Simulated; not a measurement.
Ir, 77 electrons, occupied as [Xe] 4f14 5d7 6s2.

Method: Dirac Kohn-Sham, SOGGA, spin-unpolarised, spherical densities, finite nucleus; open shells are shared between the two j in proportion to 2j + 1; Fermi nuclear charge, rms radius 5.4032 fm; computed with a radial shooting solver on a logarithmic mesh with Libxc functionals.

Energy parts (eV):
total: -485692.74
kinetic: 553122.92
electron-nucleus: -1218867.95
Hartree: 189389.26
exchange-correlation: -9336.96

Orbitals (lengths in bohr, moments of r in powers of bohr; r(90%) holds 90 % of the orbital's charge):
\begin{tabular}{lrrr}
orbital & occ. & eigenvalue (eV) & r(90%) \\ \hline
1s1/2 & 2 & -75955.50 & 0.0318 \\
2s1/2 & 2 & -13278.29 & 0.114 \\
2p1/2 & 2 & -12724.47 & 0.100 \\
2p3/2 & 4 & -11097.88 & 0.111 \\
3s1/2 & 2 & -3105.135 & 0.280 \\
3p1/2 & 2 & -2855.985 & 0.271 \\
3p3/2 & 4 & -2499.872 & 0.292 \\
3d3/2 & 4 & -2082.021 & 0.265 \\
3d5/2 & 6 & -2005.034 & 0.271 \\
4s1/2 & 2 & -661.9739 & 0.608 \\
4p1/2 & 2 & -556.7065 & 0.621 \\
4p3/2 & 4 & -472.4022 & 0.669 \\
4d3/2 & 4 & -299.4159 & 0.706 \\
4d5/2 & 6 & -283.7646 & 0.723 \\
4f5/2 & 6 & -63.6895 & 0.863 \\
4f7/2 & 8 & -60.5697 & 0.876 \\
5s1/2 & 2 & -97.6217 & 1.40 \\
5p1/2 & 2 & -64.5092 & 1.55 \\
5p3/2 & 4 & -50.8855 & 1.70 \\
5d3/2 & 2.8 & -7.8419 & 2.64 \\
5d5/2 & 4.2 & -6.6148 & 2.78 \\
6s1/2 & 2 & -6.2731 & 4.32 \\
6p1/2 & 0 & -1.5512 & 6.55 \\
\end{tabular}

The highest occupied level is 6s1/2 at -6.273 eV. The electron density at the nucleus is 1.818e+06 e/bohr^3. The density falls to 0.001 e/bohr^3 at r = 4.51 bohr. For comparison, the ionisation energy in NIST's Atomic Spectra Database is 8.967 eV (measured). In exact Kohn-Sham theory the highest level is minus the ionisation energy, but local and semilocal functionals leave it too shallow, through self-interaction and a potential that decays too fast; potentials with the right tail come closer.

Beside tabulated values, note that spin-unpolarised runs miss the spin-polarisation part of the exchange energy of open shells.

Cost: the run behind this took 0.2 s of wall time on one thread (processor not recorded).
